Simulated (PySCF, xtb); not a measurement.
C4H3NO, SMILES N#CC1=CCO1.

Harmonic wavenumbers (cm⁻¹) from GFN2-xTB (xtb) at its own minimum, in rising order: 166, 172, 397, 541, 594, 616, 685, 927, 952, 1003, 1039, 1060, 1120, 1214, 1257, 1415, 1630, 2369, 2987, 2998, 3207.

**Question.** What does B3LYP-D3(BJ)/def2-SVP (PySCF) give at its own minimum? (Estimate from the structure and the level; the computed values follow.)

**Answer.** 175, 188, 417, 565, 615, 663, 711, 923, 933, 978, 1051, 1106, 1160, 1217, 1316, 1451, 1666, 2370, 3068, 3136, 3294. Paired by order, the mean absolute difference is 36 cm⁻¹ and the zero-point energies are 37.7 and 38.6 kcal/mol.
